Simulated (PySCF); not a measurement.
# Electric field gradients and quadrupole coupling constants

C5H13O2P.
Z-matrix (Å and degrees, PBE0-D3(BJ)/def2-SVP geometry), rows numbered from 1:
```
C 
C   1  1.5229
P   2  1.8184  1  111.91
O   3  1.5104  2  112.91  1    55.61
C   3  1.8191  2  107.56  1   -70.05
C   5  1.5301  3  114.93  2  -170.07
C   6  1.5344  5  113.31  3   -48.33
O   7  1.3922  6  112.92  5   -42.94
H   1  1.0996  2  110.91  3  -172.83
H   1  1.0998  2  110.19  3   -52.94
H   1  1.1007  2  111.83  3    67.01
H   2  1.1031  1  112.64  3  -123.35
H   2  1.1028  1  110.60  3   116.93
H   3  1.4283  2  103.18  1  -179.91
H   5  1.1030  3  104.13  2    70.77
H   5  1.1026  3  109.07  2   -44.06
H   6  1.1039  5  110.46  3    74.51
H   6  1.1023  5  107.36  3  -169.76
H   7  1.1080  6  109.00  5    80.82
H   7  1.1039  6  108.56  5  -163.80
H   8  0.9784  7  105.07  6    85.75
```

Field gradients from the PBE0/pcSseg-1 density (PySCF, non-relativistic), principal values in atomic units, ordered |Vxx| ≤ |Vyy| ≤ |Vzz|:

| atom | Vxx | Vyy | Vzz |
| --- | --- | --- | --- |
| O4 | -0.5235 | -0.5440 | 1.0675 |
| O8 | -0.0134 | -1.7705 | 1.7838 |

Find the asymmetry η = (Vxx − Vyy)/Vzz and the couplings χ = eQV/h (234.96 MHz × Q in barn × V in au), with Q(17O) = −0.0256 b.

```csv
atom,environment,nucleus,η,χzz (MHz),χxx (MHz),χyy (MHz)
O4,phosphoryl oxygen,17O,0.02,-6.42,3.15,3.27
O8,alcohol oxygen,17O,0.98,-10.73,0.08,10.65
```

The gradient is axial or nearly so (η below 0.05) at O4. At O8 η is above 0.9: Vyy and Vzz are nearly equal in size and opposite in sign, so a small change could swap them and flip the sign of χzz. The tensor is traceless: Vxx + Vyy + Vzz = 0.

What is Vzz at O4 in SI units (1 au = 9.71736 × 10²¹ V/m²)?

1.0675 au = 10.373 × 10²¹ V/m².

And the gradient at the other heavy atoms, for which no coupling is worked out here?

```
atom                     environment  Vzz (au)     η
  C1                   methyl carbon     0.114  0.35
  C2  sp3 carbon bound to phosphorus     0.038  0.93
  P3           phosphoryl phosphorus     0.176  0.55
  C5  sp3 carbon bound to phosphorus     0.057  0.83
  C6                chain CH2 carbon     0.116  0.20
  C7          carbinol carbon (C–OH)     0.277  0.43
```

What couplings would deuterons (Q(2H) = 0.00286 b) have in place of the hydrogens, at this geometry?

```
atom  bonded to  bond length (Å)  Vzz (au)     η  χzz (kHz)
  H9         C1            1.100    0.2938  0.03        197
 H10         C1            1.100    0.2859  0.03        192
 H11         C1            1.101    0.2903  0.04        195
 H12         C2            1.103    0.2861  0.02        192
 H13         C2            1.103    0.2843  0.03        191
 H14         P3            1.428    0.1562  0.01        105
 H15         C5            1.103    0.2824  0.04        190
 H16         C5            1.103    0.2888  0.03        194
 H17         C6            1.104    0.2834  0.03        190
 H18         C6            1.102    0.2849  0.04        191
 H19         C7            1.108    0.2684  0.05        180
 H20         C7            1.104    0.2793  0.05        188
 H21         O8            0.978    0.3678  0.16        247
```

Isolated species at its PBE0-D3(BJ)/def2-SVP geometry (one conformer only). With so small a basis the couplings can be 20 % off.

Run time: the PBE0/pcSseg-1 NMR shielding run behind this (21 atoms in its input) took 38 s of wall time on one thread of Arm Neoverse V1, with a peak memory of 0.97 GiB. The host was shared with other jobs.
